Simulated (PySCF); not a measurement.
**Ionisation energy of Th⁶¹⁺ by level of theory**

Th⁶¹⁺ [Ar] 3d10 4s1 (2S) → Th⁶²⁺ [Ar] 3d10 (1S), as a difference of total energies. All numbers are calculated (PySCF 2.14, the spin-free X2C one-electron Hamiltonian (Gaussian nucleus), in an uncontracted even-tempered set (18 s from 9.5 bohr⁻², ratio 2.5; 14 p from 12 bohr⁻², ratio 2.5; 7 d from 22 bohr⁻², ratio 2.5; 4 f from 54 bohr⁻², ratio 2.7; 4 g from 82 bohr⁻², ratio 2.7)). Correlated levels: outer shells: [Ne] frozen; virtual orbitals above 40 to 60 times the deepest correlated orbital energy dropped. The calculations carry no spin-orbit coupling.

```tsv
method	ionisation energy (eV)
UHF	4304.3
LDA	4313.8
PBE	4315.9
PBE0	4313.2
r2SCAN	4307.7
M06-2X	4309.2
M06	4308.7
MP2 (outer shells)	4305.9
SCS-MP2 (outer shells)	4305.6
```

Breit and QED terms and the two-electron picture change are absent.

For comparison: 4313 ± 4 eV (semi-empirical (NIST evaluation); NIST Atomic Spectra Database, ionization energies).
